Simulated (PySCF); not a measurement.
Species: fac-W(CNMe)3(CO)3, C9H9N3O3W (singlet state).
Structure used (PBE0-D3(BJ)/def2-SVP), in Å, numbered top down from 1:
```xyz
25
C9H9N3O3W angstrom
W     -0.771   -0.766   -0.771
C     -0.779   -0.771    1.342
N     -0.800   -0.793    2.518
C     -0.856   -0.866    3.914
H     -0.621   -1.886    4.257
H     -1.862   -0.602    4.275
H     -0.132   -0.171    4.369
C     -0.755   -0.762   -2.811
O     -0.743   -0.761   -3.963
C      1.341   -0.768   -0.767
N      2.517   -0.790   -0.786
C      3.913   -0.862   -0.857
H      4.265   -0.548   -1.853
H      4.256   -1.894   -0.678
H      4.376   -0.207   -0.103
C     -2.811   -0.763   -0.773
O     -3.964   -0.762   -0.774
C     -0.775    1.347   -0.772
N     -0.798    2.523   -0.787
C     -0.880    3.918   -0.854
H     -1.908    4.255   -0.644
H     -0.598    4.274   -1.858
H     -0.205    4.384   -0.119
C     -0.764   -2.806   -0.767
O     -0.756   -3.958   -0.768
```

The closed-shell ground state was solved at several levels (PySCF, density fitting, gas phase). Atoms past krypton carry effective core potentials; spin–orbit coupling is left out.

```csv
level,basis functions,HOMO (eV),LUMO (eV),gap (eV),dipole (D)
wB97X-D/pcSseg-1 (def2-TZVP on W),340,-6.59,1.38,7.97,9.93
PBE0/pcSseg-1 (def2-TZVP on W),340,-5.14,-0.27,4.87,9.69
```

Question: What might wB97X-D/def2-SVPD (416 basis functions) give for the same quantities?

Answer: HOMO -6.67 eV, LUMO 1.29 eV, gap 7.96 eV, dipole 9.92 D.

Question: How far do the dipole and the HOMO energy spread over the levels?

Answer: The dipole runs from 9.69 to 9.93 D (mean 9.84 D) and the HOMO from -6.67 to -5.14 eV.

Wall-clock times with 25 atoms in the input: PBE0/pcSseg-1 W:def2-TZVP NMR shielding, 2 min; wB97X-D/pcSseg-1 W:def2-TZVP NMR shielding, 2 min; TDDFT wB97X-D/def2-SVPD, 3.9 min. They ran on 2 threads of Intel Xeon Platinum 8488C. Each time covers all that its run computed. The hosts were shared, so the times are rough.
